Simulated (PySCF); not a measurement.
## Cn¹⁰⁰⁺ (copernicium, charge +100): Hartree-Fock from Schrödinger to Dirac-Coulomb-Breit

Occupied: 1s1/2, 2s1/2, 2p1/2, 2p3/2, 3s1/2. Hartree-Fock calculated with PySCF 2.14 in an even-tempered Gaussian basis (18 s from 23 bohr⁻², ratio 2.3; 17 p from 27 bohr⁻², ratio 2.3), Gaussian nucleus throughout. NR is non-relativistic, sf-X2C the spin-free one-electron X2C Hamiltonian, X2C adds the bare one-electron spin-orbit term, X2C-SNSO screens it by Boettger's factors, DC is four-component Dirac-Coulomb, and the Gaunt and Breit terms are added at first order (total energies over the DC spinors, levels after relaxing the spinors in that mean field). QED terms are absent. Levels marked empty are virtual spinors of this ion; the basis has s and p functions only, so 3d, which can lie below the n = 4 levels, is absent.

```
Hamiltonian  E (hartree)  E − E(DC) (hartree)  CPU seconds
         NR  -25316.2761            5656.5003         0.48
     sf-X2C  -30654.6497             318.1267         0.37
        X2C  -30949.1862              23.5902         0.38
   X2C-SNSO  -30935.8669              36.9095         0.37
         DC  -30972.7764               0.0000           17
   DC+Gaunt  -30909.4219              63.3545           28
   DC+Breit  -30914.4427              58.3337           78
```

| level (eV) | NR | sf-X2C | X2C | X2C-SNSO | DC | DC+Gaunt | DC+Breit |
| --- | --- | --- | --- | --- | --- | --- | --- |
| 1s1/2 | -162857.3 | -203991.0 | -203747.5 | -203758.6 | -204219.9 | -203199.6 | -203260.1 |
| 2s1/2 | -37928.0 | -50424.5 | -50361.3 | -50364.0 | -50456.6 | -50319.6 | -50332.6 |
| 2p1/2 | -37312.0 | -40810.5 | -49671.5 | -49416.2 | -49534.3 | -49304.5 | -49320.3 |
| 2p3/2 | -37312.0 | -40810.5 | -38330.3 | -38369.6 | -38413.6 | -38297.6 | -38314.9 |
| 3s1/2 | -16205.7 | -20166.0 | -20154.2 | -20154.7 | -20177.3 | -20139.9 | -20144.7 |
| 3p1/2 (empty) | -15837.6 | -17284.6 | -19695.6 | -19629.0 | -19660.6 | -19602.4 | -19608.4 |
| 3p3/2 (empty) | -15837.6 | -17284.6 | -16573.2 | -16584.6 | -16594.8 | -16564.2 | -16570.4 |
| 4s1/2 (empty) | -8867.2 | -10529.9 | -10525.3 | -10525.5 | -10534.1 | -10520.1 | -10522.2 |

| interval (eV) | X2C | X2C-SNSO | DC | DC+Gaunt | DC+Breit |
| --- | --- | --- | --- | --- | --- |
| 2p3/2 − 2p1/2 | 11340 | 11050 | 11120 | 11010 | 11010 |
| 3p3/2 − 3p1/2 | 3122 | 3044 | 3066 | 3038 | 3038 |

Weight of the small component: 1s1/2 0.206, 2s1/2 0.0517, 2p1/2 0.0521, 2p3/2 0.0399, 3s1/2 0.0202, 3p1/2 0.0201, 3p3/2 0.0168, 4s1/2 0.0105.

The whole ladder took 130 s of wall time on 1 thread of Neoverse-V2 (shared host), launched as `OMP_NUM_THREADS=1 python relrun3.py TASK.json OUT` (a driver that calls PySCF for each Hamiltonian).

Dirac-Coulomb iterations, started from the X2C spinors:

```
with_ssss True, with_gaunt False, with_breit False
light speed = 137.03599967994
init E= -30451.5872357584
cycle= 1 E= -30972.7523932514  delta_E= -521  |g|= 14.8  |ddm|= 0.384
cycle= 2 E= -30972.7763891506  delta_E= -0.024  |g|= 0.193  |ddm|= 0.0184
cycle= 3 E= -30972.776402224  delta_E= -1.31e-05  |g|= 0.00351  |ddm|= 0.000645
cycle= 4 E= -30972.7764022292  delta_E= -5.24e-09  |g|= 2.83e-05  |ddm|= 1.07e-05
```
